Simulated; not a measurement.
`F[CH]([AlH2])[SiH2][SiH3]` + CH₃SH → `CS[SiH3]` + `F[CH]([AlH2])[SiH3]`  (cleavage of the Si–Si bond)

Computed with an electronic-structure code on PBE0-D4/def2-TZVP structures; ΔE is electronic, products minus reactants. CBS: MP2 limit from def2 TZ/QZ plus the TZ coupled-cluster correction, frozen cores. This one scheme is used for every species. Functionals use def2-TZVPP. B3LYP here is the variant with VWN-RPA as its local correlation; programs differ in this. Each species was taken in one conformer, which may not be the lowest.

```tsv
level	ΔE (kJ/mol)	difference from CCSD(T)/CBS
r2SCAN-D4	-50.1	2.9
PBE0-D4	-44.7	8.3
PBE	-42.8	10.2
B3LYP	-53.0	0.0
HF/def2-TZVPP	-64.0	-11.0
SCS-MP2/def2-TZVPP	-60.1	-7.1
CCSD/def2-TZVPP	-51.5	1.5
CCSD(T)/def2-TZVPP	-50.7	2.3
HF/def2-QZVPP	-64.4	-11.4
MP2/CBS(def2)	-62.5	-9.5
CCSD(T)/CBS	-53.0	0
```

Largest T1 diagnostic among the species: 0.013.

From PBE to PBE0 (25 % exact exchange), in def2-TZVPP and without D4, ΔE moves by −3.5 kJ/mol. In def2-TZVPP, CCSD(T) changes the Hartree–Fock value by +13.3 kJ/mol (the triples alone add +0.9 kJ/mol) and MP2 changes it by +3.8 kJ/mol.

CCSD(T)/CBS has its own doubt, a few kJ/mol and more with outer-core shells, so smaller differences from it don't rank the levels.

Wall times of runs on species here (6 to 13 atoms): PBE0-D4/def2-TZVPP single point (4 runs), 0.35 to 4.5 s each; CCSD(T)/def2-TZVPP single point (4 runs), 1.4 s to 4.1 min each. They ran on 2 to 4 threads of various Arm Neoverse and Intel Xeon processors. The hosts were shared, so the times are rough. The program was a development build.
